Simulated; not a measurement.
Coupled-cluster run, `F/C=C1/BN1`.

```yaml
crystal:
  periodic: [false, false, false]
  atoms:
    - {symbol: F, position_ang: [-0.561213, 0.503889, 2.172248]}
    - {symbol: C, position_ang: [0.157150, 0.894293, 1.091189]}
    - {symbol: C, position_ang: [0.150643, 0.191133, -0.019534]}
    - {symbol: B, position_ang: [0.359576, -0.364754, -1.406556]}
    - {symbol: N, position_ang: [-0.444788, -0.991758, -0.499845]}
    - {symbol: H, position_ang: [0.709121, 1.809147, 1.245667]}
    - {symbol: H, position_ang: [0.790784, -0.410309, -2.504382]}
    - {symbol: H, position_ang: [-1.069273, -1.688740, -0.134587]}
basis:
  gaussian: {orbitals: def2-TZVPP}
correlation: {method: ccsd_t}
output: {orbitals: {seedname: orbitals}}
```

```sh
$ dft run in.yaml --threads 2 --pin off --events-out ev --progress --plain --max-ram 4352MiB
```

The program prints (abridged):

```
Functional definition: HF
1216 factors; integrals over basis functions are off by at most 1.1e-3 eV
mean field evaluation 1: about -6964.9011 eV, gradient 3.7e1 eV
mean field evaluation 2: about -6965.1538 eV, gradient 3.7e1 eV
mean field evaluation 4: about -6968.4004 eV, gradient 4.7e0 eV
mean field evaluation 8: about -6968.4711 eV, gradient 2.8e-1 eV
mean field -6968.47155998 eV, -256.0866064294 hartree, gradient 5.2e-6 eV, S^2 0.000000; 0 other end points of the search recorded, 0 dependent functions left out
5 core orbitals not correlated: weight in the atoms' cores, before any rotation towards them, 1.000 or more for the frozen orbitals, at most 0.000 for the correlated occupied ones
reference -6968.47155998 eV, -256.0866064294 hartree; 13, 13 occupied and 179, 179 virtual orbitals, 1216 factors
second order -23.22137909 eV of doubles, -0.00000000 eV of singles
cycle   1  -23.08686133 eV  change    1.3e-1 eV  update   1.1e-1
cycle   2  -23.64586507 eV  change   -5.6e-1 eV  update   3.4e-2
cycle   3  -23.78879322 eV  change   -1.4e-1 eV  update   1.8e-2
cycle   4  -23.77544911 eV  change    1.3e-2 eV  update   5.2e-3
cycle   5  -23.77221612 eV  change    3.2e-3 eV  update   2.4e-3
cycle   6  -23.77377675 eV  change   -1.6e-3 eV  update   8.3e-4
cycle   7  -23.77347821 eV  change    3.0e-4 eV  update   3.0e-4
cycle   8  -23.77323289 eV  change    2.5e-4 eV  update   1.2e-4
cycle   9  -23.77325779 eV  change   -2.5e-5 eV  update   5.1e-5
cycle  10  -23.77329337 eV  change   -3.6e-5 eV  update   2.5e-5
cycle  11  -23.77326345 eV  change    3.0e-5 eV  update   1.3e-5
perturbative correction -1.03077483 eV, -0.0378802764 hartree
Total energy: -6993.27559826 eV, -256.9981380237 hartree
```

Run time 53 s (2 threads of an Intel Xeon Platinum 8488C on a shared host); peak host memory 2.5 GiB.

MP2 recovers 93.6 % of the CCSD(T) correlation energy and the triples give 4.2 %; T1 = 0.0140.
